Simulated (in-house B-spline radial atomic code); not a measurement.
Ionisation energies along the 74-electron series, configuration [Xe] 4f14 5d6, as differences of self-consistent energies. NIST's values go from ground level to ground level; the uncertainty of those that are theory runs from under 0.1 % in few-electron ions to several per cent in heavy many-electron ones. Computed with an all-electron radial atomic-structure program (B-spline basis): non-relativistic Hartree-Fock, average of the configuration, point nuclei.

For ions that NIST doesn't list, the configuration is carried over from the isoelectronic series.

This level leaves out relativity, spin-orbit splitting included, which matters for heavy ions.

```
  ion  configuration after  ionisation energy (eV)  IE/(q+1)² (eV)  -ε less Coulomb ΔSCF (eV)
Rg37+        [Xe] 4f14 5d5                  1319.8         0.91399                    0.87061
Cn38+        [Xe] 4f14 5d5                       ?               ?                          ?
Fl40+        [Xe] 4f14 5d5                       ?               ?                          ?
Mc41+        [Xe] 4f14 5d5                  1557.3         0.88282                    0.87824
Lv42+        [Xe] 4f14 5d5                  1619.5         0.87585                    0.88014
Ts43+        [Xe] 4f14 5d5                  1682.7         0.86917                    0.88203
Og44+        [Xe] 4f14 5d5                  1747.1         0.86276                    0.88391
```

(1) Fill in the row of Cn38+.

(2) Fill in the row of Fl40+.

Answers

(1) ionisation energy (eV): 1377.5; IE/(q+1)² (eV): 0.90565; -ε less Coulomb ΔSCF (eV): 0.87252.

(2) ionisation energy (eV): 1496.3; IE/(q+1)² (eV): 0.8901; -ε less Coulomb ΔSCF (eV): 0.87634.

Run times: 14 timed runs behind this took 0.07 to 0.24 s of wall time each (median 0.11 s), on one thread (processor not recorded).
